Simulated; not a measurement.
## Molecular dynamics of HF

input.yaml

```yaml
accuracy: low
crystal:
  lattice:
    - [7.160899, 0.0, 0.0]
    - [0.0, 7.160899, 0.0]
    - [0.0, 0.0, 7.160899]
  atoms:
    - { symbol: F, position: [1.00776971, 0.52889331, 0.1707573] }
    - { symbol: H, position: [1.07423069, 0.59208979, 0.07184187] }
    - { symbol: F, position: [0.94179984, 0.17371647, 0.13814505] }
    - { symbol: H, position: [0.96755512, 0.30383879, 0.1501336] }
    - { symbol: F, position: [0.19305592, 0.69752552, 0.92112704] }
    - { symbol: H, position: [0.1409029, 0.75754211, 0.81133056] }
    - { symbol: F, position: [0.58157565, 0.42458669, 0.89179631] }
    - { symbol: H, position: [0.51468759, 0.51259018, 0.81436187] }
    - { symbol: F, position: [0.4880634, 0.6571095, 0.64082198] }
    - { symbol: H, position: [0.44739983, 0.58236922, 0.53058213] }
    - { symbol: F, position: [0.60296036, -0.07120864, 0.15014571] }
    - { symbol: H, position: [0.60476886, -0.04285147, 0.01922918] }
    - { symbol: F, position: [0.10663639, 0.85618363, 0.61984673] }
    - { symbol: H, position: [-0.00639821, 0.87419066, 0.54806734] }
    - { symbol: F, position: [0.16115267, 0.29424677, 0.63145268] }
    - { symbol: H, position: [0.04890051, 0.35656519, 0.67614344] }
    - { symbol: F, position: [0.89029094, 0.47844735, 0.74825833] }
    - { symbol: H, position: [0.77388654, 0.44218841, 0.81031957] }
    - { symbol: F, position: [0.58744444, 0.98536581, 0.7933654] }
    - { symbol: H, position: [0.55434367, 0.88270911, 0.71526667] }
    - { symbol: F, position: [0.80315531, 0.90601878, 0.44522562] }
    - { symbol: H, position: [0.76806223, 0.93594849, 0.31870703] }
    - { symbol: F, position: [0.37794796, 0.44257528, 0.40320887] }
    - { symbol: H, position: [0.28124209, 0.37890504, 0.47552362] }
basis:
  ecutwfc: 420.0
kpoints:
  mp_grid: { grid: [1, 1, 1] }
hamiltonian:
  xc: pbe
  dispersion: d3bj
scf:
  occupations: { method: fermi_dirac, width: 0.02 }
  lower_state_search: "off"
md:
  timestep: 0.5
  n_steps: 300
  ensemble: nvt_langevin
  temperature: 300.0
  initial_velocities: maxwell_boltzmann
  seed: 507992
  friction: 0.02
```

Launched with:

```bash
$ dft run input.yaml --threads 1 --pin off --max-ram 3072MiB --backend cpu --events-out ev --progress --plain --runs-dir out
```

It starts from a partly relaxed structure (largest force component 0.12 eV/Å).

Output, in part (step lines):

```
md step     0: t =     0.00 fs  T =   287.5 K  F+E_penalty+E_count = -9895.12039629 eV  E_kin = 0.891894 eV  (8 SCF iters)
md step     1: t =     0.50 fs  T =   287.9 K  F+E_penalty+E_count = -9895.09858354 eV  E_kin = 0.893249 eV  (7 SCF iters)
md step     2: t =     1.00 fs  T =   264.8 K  F+E_penalty+E_count = -9895.03972247 eV  E_kin = 0.821460 eV  (7 SCF iters)
md step     3: t =     1.50 fs  T =   249.5 K  F+E_penalty+E_count = -9894.96535753 eV  E_kin = 0.774049 eV  (7 SCF iters)
md step     4: t =     2.00 fs  T =   239.8 K  F+E_penalty+E_count = -9894.90165740 eV  E_kin = 0.743799 eV  (7 SCF iters)
md step     5: t =     2.50 fs  T =   238.8 K  F+E_penalty+E_count = -9894.87141374 eV  E_kin = 0.740817 eV  (6 SCF iters)
md step     6: t =     3.00 fs  T =   247.5 K  F+E_penalty+E_count = -9894.88320439 eV  E_kin = 0.767752 eV  (6 SCF iters)
md step     7: t =     3.50 fs  T =   260.9 K  F+E_penalty+E_count = -9894.92174587 eV  E_kin = 0.809251 eV  (6 SCF iters)
[... lines left out ...]
md step   300: t =   150.00 fs  T =   268.6 K  F+E_penalty+E_count = -9894.31821376 eV  E_kin = 0.833146 eV  (7 SCF iters)
```

The steps, from the saved trajectory:

```json
{"time (fs)": "0.0", "T (K)": "288", "potential energy less start (eV)": "0.000"}
{"time (fs)": "5.0", "T (K)": "267", "potential energy less start (eV)": "0.133"}
{"time (fs)": "10.0", "T (K)": "210", "potential energy less start (eV)": "0.306"}
{"time (fs)": "15.0", "T (K)": "199", "potential energy less start (eV)": "0.393"}
{"time (fs)": "20.0", "T (K)": "259", "potential energy less start (eV)": "0.396"}
{"time (fs)": "25.0", "T (K)": "257", "potential energy less start (eV)": "0.487"}
{"time (fs)": "30.0", "T (K)": "224", "potential energy less start (eV)": "0.453"}
{"time (fs)": "35.0", "T (K)": "233", "potential energy less start (eV)": "0.460"}
{"time (fs)": "40.0", "T (K)": "218", "potential energy less start (eV)": "0.439"}
{"time (fs)": "45.0", "T (K)": "211", "potential energy less start (eV)": "0.470"}
{"time (fs)": "50.0", "T (K)": "208", "potential energy less start (eV)": "0.508"}
{"time (fs)": "55.0", "T (K)": "211", "potential energy less start (eV)": "0.587"}
{"time (fs)": "60.0", "T (K)": "261", "potential energy less start (eV)": "0.555"}
{"time (fs)": "65.0", "T (K)": "285", "potential energy less start (eV)": "0.593"}
{"time (fs)": "70.0", "T (K)": "273", "potential energy less start (eV)": "0.642"}
{"time (fs)": "75.0", "T (K)": "238", "potential energy less start (eV)": "0.697"}
{"time (fs)": "80.0", "T (K)": "287", "potential energy less start (eV)": "0.567"}
{"time (fs)": "85.0", "T (K)": "308", "potential energy less start (eV)": "0.583"}
{"time (fs)": "90.0", "T (K)": "268", "potential energy less start (eV)": "0.594"}
{"time (fs)": "95.0", "T (K)": "274", "potential energy less start (eV)": "0.646"}
{"time (fs)": "100.0", "T (K)": "269", "potential energy less start (eV)": "0.725"}
{"time (fs)": "105.0", "T (K)": "278", "potential energy less start (eV)": "0.778"}
{"time (fs)": "110.0", "T (K)": "289", "potential energy less start (eV)": "0.723"}
{"time (fs)": "115.0", "T (K)": "284", "potential energy less start (eV)": "0.719"}
{"time (fs)": "120.0", "T (K)": "260", "potential energy less start (eV)": "0.781"}
{"time (fs)": "125.0", "T (K)": "295", "potential energy less start (eV)": "0.735"}
{"time (fs)": "130.0", "T (K)": "284", "potential energy less start (eV)": "0.732"}
{"time (fs)": "135.0", "T (K)": "249", "potential energy less start (eV)": "0.754"}
{"time (fs)": "140.0", "T (K)": "244", "potential energy less start (eV)": "0.743"}
{"time (fs)": "145.0", "T (K)": "266", "potential energy less start (eV)": "0.748"}
{"time (fs)": "150.0", "T (K)": "269", "potential energy less start (eV)": "0.802"}
```

All steps were run. A run of 0.15 ps of so small a system gives no equilibrium averages. Limits of this set-up: coarse k mesh, low accuracy level.

Mean squared displacements from the first frame to the last, about the centre of mass: F 0.14 Å², H 0.21 Å².

Last frame:

```xyz
24
Lattice="7.1609 0.0000 0.0000 0.0000 7.1609 0.0000 0.0000 0.0000 7.1609" Properties=species:S:1:pos:R:3
F 6.869 3.847 1.012
H 7.441 4.070 0.258
F 6.633 1.108 0.694
H 6.769 2.029 0.773
F 1.217 4.541 6.362
H 1.058 5.153 5.615
F 4.085 2.957 6.747
H 3.121 2.974 6.547
F 3.431 4.881 4.293
H 2.961 4.199 3.806
F 4.518 -0.785 1.094
H 4.453 -0.325 0.299
F 1.046 5.870 4.282
H 0.166 6.124 3.946
F 0.844 2.174 4.666
H -0.029 2.500 4.678
F 6.033 3.592 4.889
H 5.245 3.581 5.520
F 4.038 6.975 5.781
H 3.777 6.243 5.227
F 5.977 6.111 3.201
H 5.638 6.106 2.288
F 2.377 2.853 2.938
H 1.762 2.406 3.540
```

Run time: 7.3 min on 1 thread of Arm Neoverse V2, on a shared host, peak memory 0.38 GiB.
